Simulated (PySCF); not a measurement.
C2H6N, doublet, geometry from GFN2-xTB; M062X/cc-pVDZ (PySCF).

A correct input:

Here is a job for PySCF.
```python
from pyscf import gto, scf, dft

mol = gto.M(
    atom='''
C     1.23129600   -0.25669769   -0.09655273
C    -0.05799116    0.17393746    0.49940779
N    -1.20100732    0.14966202   -0.31016964
H     1.64723200    0.48863493   -0.78864494
H     1.96813276   -0.42204686    0.68733552
H     1.10338449   -1.18365188   -0.65721155
H    -0.05524989    0.94758192    1.24931036
H    -2.06668125    0.26362547    0.19896649
H    -1.22959588   -0.64521633   -0.93569883
''',
    basis='cc-pvdz',
    spin=1,
    verbose=4,
)

mf = dft.UKS(mol)
mf.xc = 'm062x'
mf.kernel()
```

It converges to -134.44900 Eh.

Edit:
```diff
-H     1.10338449   -1.18365188   -0.65721155
+H     1.10338449   -1.18365188
```

### Question
What happens when this is run?

### Answer
The z coordinate of atom 6 was lost. The program stops before any SCF cycle: `ValueError: Coordinates error in H     1.10338449   -1.18365188`.

Edit:
```diff
     spin=1,
+    max_memory=4,
 )
```

### Question
Predict the outcome of the edited job.

### Answer
max_memory was typed in GB, but PySCF reads MB. The program accepts it and gives the same energy as the correct input, -134.44900 Eh, so here the slip does no harm.

Edit:
```diff
 mf.xc = 'm062x'
+mf.disp = 'd3-bj'
 mf.kernel()
```

### Question
What happens when this is run?

### Answer
The dispersion key is misspelt. The program stops before any SCF cycle: `ValueError: Unknown dispersion version d3-bj.`.
